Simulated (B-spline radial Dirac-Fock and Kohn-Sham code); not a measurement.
Calculated with a B-spline atomic structure program, using Dirac-Fock (average of configuration) total-energy differences with a finite nucleus, the Breit interaction including its frequency dependence, and self-energy and vacuum-polarisation corrections. Correlation and solid-state effects are left out.

**Question.** An atom or ion in its tabulated ground configuration has these computed binding energies (the last is its least bound level). Which is it?

```
level  binding energy (eV)
   1s              29445.3
   2s               5709.9
2p1/2               5415.6
   3s               2052.8
3p1/2               1935.0
3p3/2               1886.8
   3d               1731.5
```

**Answer.** In³⁰⁺: Z = 49 with 19 electrons, [Ar] 3d1. The hydrogen-like estimate √(E/Ry) = 46.5 for the K level lies 2.5 below Z (screening lowers it, relativity raises it); the outermost level, at 1731.5 eV, fixes the charge.

**Question.** Identify the element and charge state from the binding energies below (tabulated ground configuration; the least bound level is included).

```csv
level,binding energy (eV)
2s,5532.6
2p3/2,4896.3
3s,1400.9
3p3/2,1202.8
4s,486.0
4p3/2,417.0
4d,333.0
```

**Answer.** I¹⁴⁺: Z = 53 with 39 electrons, [Kr] 4d3.

**Question.** Identify the element and charge state from the binding energies below (tabulated ground configuration; the least bound level is included).

```tsv
level	binding energy (eV)
K	168852.7
L1	33794.7
L3	24466.8
M3	6545.2
P2	83.26
P3	54.39
P4,5	16.60
```

**Answer.** Bh⁺: Z = 107 with 106 electrons, [Rn] 5f14 6d4 7s2. The hydrogen-like estimate √(E/Ry) = 111.4 for the K level lies 4.4 above Z (screening lowers it, relativity raises it); the outermost level, at 16.60 eV, fixes the charge.

**Question.** Identify the element and charge state from the binding energies below (tabulated ground configuration; the least bound level is included).

| level | binding energy (eV) |
| --- | --- |
| 1s | 31823.4 |
| 2s | 6001.7 |
| 2p1/2 | 5687.5 |
| 2p3/2 | 5436.0 |
| 3s | 2061.1 |
| 3p3/2 | 1878.6 |
| 3d | 1689.1 |

**Answer.** Sb²⁹⁺: Z = 51 with 22 electrons, [Ar] 3d4. The hydrogen-like estimate √(E/Ry) = 48.4 for the K level lies 2.6 below Z (screening lowers it, relativity raises it); the outermost level, at 1689.1 eV, fixes the charge.
